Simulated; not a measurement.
Program: an electronic-structure code. Geometries: PBE0-D4/def2-TZVP. ΔE: electronic, gas phase. CBS: MP2 limit from def2 TZ/QZ plus the TZ coupled-cluster correction, frozen cores. This one scheme is used for every species. Functionals use def2-TZVPP. B3LYP here is the variant with VWN-RPA as its local correlation; programs differ in this. One conformer a species, not always the lowest.

Reaction (ligand exchange at the Si–C bond): `CC[Si](N)(N)Cl` + HCl → `N[Si](N)(Cl)Cl` + `CC`

```json
{"level": "ωB97M-V", "ΔE (kJ/mol)": "-108.2"}
{"level": "PBE0", "ΔE (kJ/mol)": "-112.3"}
{"level": "B3LYP", "ΔE (kJ/mol)": "-115.6"}
{"level": "MP2/def2-TZVPP", "ΔE (kJ/mol)": "-107.7"}
{"level": "SCS-MP2/def2-TZVPP", "ΔE (kJ/mol)": "-108.9"}
{"level": "CCSD(T)/def2-TZVPP", "ΔE (kJ/mol)": "-103.3"}
{"level": "HF/def2-QZVPP", "ΔE (kJ/mol)": "-123.3"}
{"level": "MP2/def2-QZVPP", "ΔE (kJ/mol)": "-109.6"}
```

(1) What does CCSD(T)/CBS give? (Best estimate.)

Largest T1 diagnostic among the species: 0.009.

Results:

(1) The program gave: -106.5 kJ/mol. The listed levels differ from it by -1.7, -5.8, -9.1, -1.2, -2.4, 3.2, -16.8, -3.1 kJ/mol.

In def2-TZVPP, CCSD(T) changes the Hartree–Fock value by +19.9 kJ/mol (the triples alone add +1.6 kJ/mol) and MP2 changes it by +15.5 kJ/mol. The D4 term adds +6.4 kJ/mol with B3LYP and +4.2 kJ/mol with PBE0; it sums over pairs of atoms, weighted by their polarisabilities, and B3LYP, whose exchange is more repulsive, gets the larger term.

CCSD(T)/CBS has its own doubt, a few kJ/mol and more with outer-core shells, so smaller differences from it don't rank the levels.

Wall-clock times of runs on species here (2 to 9 atoms): B97M-V/def2-TZVPP single point (3 runs), 0.7 to 17 s each on 2 to 4 threads; CCSD(T)/def2-QZVPP single point (2 runs), 0.95 s to 4.8 min each on 2 threads. The processor was Intel Xeon at 2.5 GHz (where recorded). Some hosts were shared with other jobs. The program was a development build.
